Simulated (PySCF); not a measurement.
Two-component Hartree-Fock for At(79+) (astatine, charge +79)

Start: [He] 2s2 2p2; 2p1/2 filled at m_j = -1/2, +1/2. Calculated with PySCF 2.14 in an even-tempered Gaussian basis (16 s from 73 bohr⁻², ratio 2.4; 13 p from 94 bohr⁻², ratio 2.4; 5 d from 300 bohr⁻², ratio 2.6; 4 f from 460 bohr⁻², ratio 2.6): generalised Hartree-Fock with the X2C-1e Hamiltonian and a Gaussian nucleus; one run each with spin-orbit coupling (SO) switched off, then screened by Boettger's factors.

```
spinor shell  electrons  ε, spin-free (eV)  ε, screened SO (eV)  weight of nominal j (screened SO)  rms radius, screened SO (bohr)
       1s1/2          2          -105958.4            -105829.9                              1.000                          0.0171
       2s1/2          2           -26018.3             -25978.5                              1.000                          0.0673
       2p1/2          2           -23666.8             -25628.1                              1.000                          0.0563
```

| quantity | spin-free | screened SO |
| --- | --- | --- |
| E (hartree) | -11760.49116 | -11907.93268 |
| M_J | 0 | 0 |
| ⟨J²⟩ | 2.000 | 0.000 |
| ⟨L²⟩ | 2.000 | 1.333 |
| ⟨S²⟩ | 2.000 | 1.333 |

Breit and QED terms are absent; they matter most for the inner s and p1/2 levels.

Densities and radii are taken from the X2C orbitals without a picture-change correction, which distorts them close to the nucleus.

Without spin-orbit coupling the j labels of p, d and f shells carry no meaning; the spin-free column gives the mean over the occupied spinors of each nl shell.

Of two timed runs behind this, the shorter took 3.4 s of wall time and the longer 7.7 s, on one thread of Arm Neoverse V1. The hosts were shared with other jobs, which can slow a run. Work shared with other runs, such as the integrals, isn't counted.
